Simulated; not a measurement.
Stepwise reaction of `C[O][In]([SH])[SH]` with hydrogen fluoride, as a gas-phase model of exchange steps in deposition or etching. ΔE in kJ/mol.

Isolated molecules relaxed with PBE0-D4/def2-TZVP; ΔE leaves out vibrations. CBS: MP2 limit from def2 TZ/QZ plus the TZ coupled-cluster correction, frozen cores. This one scheme is used for every species. Functionals use def2-TZVPP. B3LYP here is the variant with VWN-RPA as its local correlation; programs differ in this. Elements past krypton have def2 core potentials. For In outer-core shells are correlated without core-valence functions, which leaves a few kJ/mol of doubt a bond. One conformer a species, not always the lowest.

| step | reaction | PBE-D4 | B3LYP-D4 | ωB97M-V | CCSD(T)/CBS |
| --- | --- | --- | --- | --- | --- |
| 1 | `C[O][In]([SH])[SH]` + H–F → `C[O][In]([F])[SH]` + H₂S | 34.4 | 30.3 | 31.1 | 38.1 |

(1) Give the row of step 2, `C[O][In]([F])[SH]` + H–F → `C[O][In]([F])[F]` + H₂S. (An estimate is asked.)

(2) By hand: ΔE of the 2 steps together at CCSD(T)/CBS.

## Answers

(1) The calculation gave: 
```csv
step,reaction,PBE-D4,B3LYP-D4,ωB97M-V,CCSD(T)/CBS
2,`C[O][In]([F])[SH]` + H–F → `C[O][In]([F])[F]` + H₂S,48.7,45.7,47.4,53.3
```

(2) (38.1) + (53.3) = 91.4 kJ/mol, or 45.7 kJ/mol a step.

In ΔE each step is higher than the one before. All are uphill at CCSD(T)/CBS. PBE-D4 differs from CCSD(T)/CBS by -4.6 to -3.7 kJ/mol a step. Isolated molecules leave out the surface, adducts and barriers. Largest T1 diagnostic: 0.017.

Wall times of runs on species here (2 to 10 atoms): PBE-D4/def2-TZVPP single point (5 runs), 0.2 to 3.3 s each; B3LYP-D4/def2-TZVPP single point (5 runs), 0.25 to 7 s each; PBE0-D4/def2-TZVP relaxation (5 runs), 0.6 s to 3.5 min each; CCSD(T)/def2-TZVPP single point (5 runs), 0.25 s to 6.3 min each. They ran on 2 to 4 threads of Arm Neoverse V1 or Intel Xeon at 2.8 GHz (where recorded). Some hosts were shared, so the times are rough. The program was a development build.
